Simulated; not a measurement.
Yb III, configuration [Xe] 4f13.5 5f0.5 (fractional occupations, a model configuration). Method: Dirac Kohn-Sham, PBE, spin-unpolarised, spherical densities, finite nucleus; open shells fill j = l - 1/2 first; Fermi nuclear charge, rms radius 5.3108 fm; computed with a radial shooting solver on a logarithmic mesh with Libxc functionals.

Unscreened Slater integrals over Kohn-Sham orbitals (hartree). Large and small components are both included. Empty in this configuration: 6s1/2.

integral             value
F0(5f5/2,5f5/2)    0.14015
F2(5f5/2,5f5/2)   0.077447
F4(5f5/2,5f5/2)   0.051634
F0(5f5/2,4f7/2)    0.17853
F2(5f5/2,4f7/2)  0.0082802
F4(5f5/2,4f7/2)  0.0023237
G2(5f5/2,4f7/2)  0.0022295
G4(5f5/2,4f7/2)  0.0015216
G6(5f5/2,4f7/2)  0.0011221
F0(5f5/2,4f5/2)    0.17859
F2(5f5/2,4f5/2)  0.0080260
F4(5f5/2,4f5/2)  0.0022507
G0(5f5/2,4f5/2)  0.0026521
G2(5f5/2,4f5/2)  0.0022107
G4(5f5/2,4f5/2)  0.0015046
F0(5f5/2,5p3/2)    0.17658
F2(5f5/2,5p3/2)   0.019566
G2(5f5/2,5p3/2)  0.0026837
G4(5f5/2,5p3/2)  0.0018918
F0(5f5/2,6s1/2)    0.17098
G3(5f5/2,6s1/2)   0.031393
F0(4f7/2,4f7/2)     1.2364
F2(4f7/2,4f7/2)    0.57411
F4(4f7/2,4f7/2)    0.35767
F6(4f7/2,4f7/2)    0.25663
F0(4f7/2,4f5/2)     1.2486
F2(4f7/2,4f5/2)    0.58056
F4(4f7/2,4f5/2)    0.36184
G2(4f7/2,4f5/2)    0.57884
G4(4f7/2,4f5/2)    0.36083
G6(4f7/2,4f5/2)    0.25894
F0(4f7/2,5p3/2)    0.75056
F2(4f7/2,5p3/2)    0.24775
G2(4f7/2,5p3/2)    0.12923
G4(4f7/2,5p3/2)   0.098754
F0(4f7/2,6s1/2)    0.37500
G3(4f7/2,6s1/2)   0.015344
F0(4f5/2,4f5/2)     1.2611
F2(4f5/2,4f5/2)    0.58728
F4(4f5/2,4f5/2)    0.36620
F0(4f5/2,5p3/2)    0.75351
F2(4f5/2,5p3/2)    0.24517
G2(4f5/2,5p3/2)    0.12502
G4(4f5/2,5p3/2)   0.096048
F0(4f5/2,6s1/2)    0.37552
G3(4f5/2,6s1/2)   0.014832
F0(5p3/2,5p3/2)    0.62189
F2(5p3/2,5p3/2)    0.33419
F0(5p3/2,6s1/2)    0.35345
G1(5p3/2,6s1/2)   0.033916
F0(6s1/2,6s1/2)    0.28787

Time and hardware: the calculation behind this took 0.26 s of wall time on one thread (processor not recorded).
